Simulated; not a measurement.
All-electron atom: Ts in [Rn] 5f14 6d9 7s2 7p6 (a chosen configuration; the ground configuration is not known). Method: Dirac Kohn-Sham, BLYP, spin-unpolarised, spherical densities, finite nucleus; open shells are shared between the two j in proportion to 2j + 1; Fermi nuclear charge, rms radius 6.13 fm (estimated from 0.836 A^(1/3) + 0.57 fm); computed with a radial shooting solver on a logarithmic mesh with Libxc functionals.

Unscreened Slater integrals over Kohn-Sham orbitals (eV). Large and small components are both included.

| integral | value |
|---|---|
| F0(7p3/2,7p3/2) | 8.1341 |
| F2(7p3/2,7p3/2) | 4.3658 |
| F0(7p3/2,7p1/2) | 9.3001 |
| G2(7p3/2,7p1/2) | 3.8693 |
| F0(7p3/2,7s1/2) | 9.6496 |
| G1(7p3/2,7s1/2) | 3.7975 |
| F0(7p3/2,6d5/2) | 10.093 |
| F2(7p3/2,6d5/2) | 3.2417 |
| G1(7p3/2,6d5/2) | 1.1394 |
| G3(7p3/2,6d5/2) | 0.98031 |
| F0(7p1/2,7p1/2) | 11.446 |
| F0(7p1/2,7s1/2) | 12.225 |
| G1(7p1/2,7s1/2) | 8.2790 |
| F0(7p1/2,6d5/2) | 13.348 |
| G3(7p1/2,6d5/2) | 3.0924 |
| F0(7s1/2,7s1/2) | 13.231 |
| F0(7s1/2,6d5/2) | 14.818 |
| G2(7s1/2,6d5/2) | 5.1362 |
| F0(6d5/2,6d5/2) | 17.838 |
| F2(6d5/2,6d5/2) | 9.6263 |
| F4(6d5/2,6d5/2) | 6.5481 |

Time and hardware: the run behind this took 0.24 s of wall time on one thread (processor not recorded).
